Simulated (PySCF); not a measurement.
## Tl(CH3)2(OH): from a saddle point downhill

PySCF 2.14.0, RKS PBE, Tl def2-SVP with ECP60, C def2-SVP, H def2-SVP, O def2-SVP; non-relativistic Hamiltonian with scalar-relativistic core potentials where named; density fitting; no spin-orbit coupling. Relaxed within the symmetry of its start, the geometry (Cs) is

```xyz
11

Tl    0.0344    0.0596    0.0208
C     2.1919   -0.4589    0.0401
H     2.4620   -0.7240   -1.0004
H     2.8005    0.3921    0.3956
H     2.3145   -1.3402    0.6959
C    -1.4935    1.6687    0.0401
H    -1.8582    1.7699   -1.0004
H    -2.3180    1.3341    0.6959
H    -1.0609    2.6213    0.3956
O    -1.0317   -1.7871   -0.3685
H    -1.2777   -2.2133    0.4752
```

and its lowest harmonic modes are -372, 39, 42, 100, 120, 131 cm⁻¹ (negative: unstable). It was moved along the lowest mode and relaxed again.

Question: Where does it end, and how much lower?

Answer: In C1, 0.180 eV lower, after 17 steps:
```xyz
11

Tl    0.0261    0.1030    0.0469
C     2.1604   -0.5015    0.0566
H     2.4827   -0.6099   -0.9963
H     2.7609    0.2805    0.5566
H     2.2552   -1.4661    0.5876
C    -1.5028    1.6923   -0.0070
H    -1.9244    1.6989   -1.0293
H    -2.2832    1.3999    0.7184
H    -1.0740    2.6793    0.2416
O    -1.2434   -1.6364    0.1107
H    -0.6853   -2.4384    0.1044
```

Question: How do the contacts change?

Answer: 
| contact | saddle (Å) | end (Å) |
| --- | --- | --- |
| Tl1–C2 (CH3) | 2.219 | 2.218 |
| Tl1–C6 (CH3) | 2.219 | 2.206 |
| Tl1–O10 (OH) | 2.168 | 2.154 |


No frequency check is given for the end.

State: singlet.

Timing: 3 timed runs behind this (inputs of 11 atoms) needed 2.6 to 5.2 min of wall time each, on 2 threads of Arm Neoverse V1. The hosts were shared, so the times are rough.
